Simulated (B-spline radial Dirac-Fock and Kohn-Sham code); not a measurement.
## Lr²⁰⁺: scattering cross sections and density moments

System: the Lr²⁰⁺ ion, configuration 1s2 2s2 2p6 3s2 3p6 3d10 4s2 4p6 4d10 4f14 5s2 5p6 5d10 5f3 6s2.

The run's input, task.json:

```json
{"items": [{
  "Z": 103,
  "q": 20,
  "cfg": [[1, 0, 2], [2, 0, 2], [2, 1, 6], [3, 0, 2], [3, 1, 6], [3, 2, 10], [4, 0, 2], [4, 1, 6], [4, 2, 10], [4, 3, 14], [5, 0, 2], [5, 1, 6], [5, 2, 10], [5, 3, 3], [6, 0, 2]],
  "A": 266,
  "rrms": 5.9465,
  "do": ["scatter"],
  "s": [0.0, 0.05, 0.1, 0.15, 0.2, 0.25, 0.3, 0.35, 0.4, 0.45, 0.5, 0.6, 0.7, 0.8, 0.9, 1.0, 1.1, 1.2, 1.4, 1.6, 1.8, 2.0, 2.5, 3.0, 3.5, 4.0, 5.0, 6.0],
  "pz": [0, 0.1, 0.14, 0.19, 0.26, 0.36, 0.5, 0.68, 0.94, 1.3, 1.8, 2.5, 3.4, 4.7, 6.4, 8.8, 12.0, 17.0, 23.0, 32.0, 44.0],
  "hv_scatter": [1000, 5000, 8047.8, 10000, 30000, 200000, 500000, 1000000]
}]}
```

Run with: `python xray_run.py task.json out`

Level of theory: Dirac-Fock densities; a radial B-spline solver.

- Sum of ⟨r⟩: 27.29 bohr
- Sum of ⟨r²⟩: 15.34 bohr²
- Sum of ⟨1/r⟩: 959.53 per bohr
- Langevin diamagnetic susceptibility: -12.2 × 10⁻⁶ cm³/mol
- Lamb shielding (α²/3)Σ⟨1/r⟩: 17030 ppm

Coherent scattering is the Thomson cross section weighted by f₀², without anomalous dispersion; incoherent scattering is Klein-Nishina weighted by S. The Lamb formula is the non-relativistic shielding expression. Electron correlation is left out. A dash stands where the photon energy is too low for the impulse approximation behind that column.

| hν (keV) | coherent (b) | incoherent (b) | incoherent per electron (b) |
| --- | --- | --- | --- |
| 1 | 4543 | – | – |
| 5 | 3771 | 3.943 | 0.0475 |
| 8.0478 | 2995 | 7.282 | 0.0877 |
| 10 | 2572 | 9.292 | 0.112 |
| 30 | 806.7 | 22.57 | 0.272 |
| 200 | 40.78 | 29.90 | 0.360 |
| 500 | 7.751 | 23.02 | 0.277 |
| 1000 | 2.087 | 17.22 | 0.207 |

Incoherent scattering overtakes coherent scattering between 200 and 500 keV.

Values without a named source are computed, but for edge energies of neutral atoms, which are taken from tables.
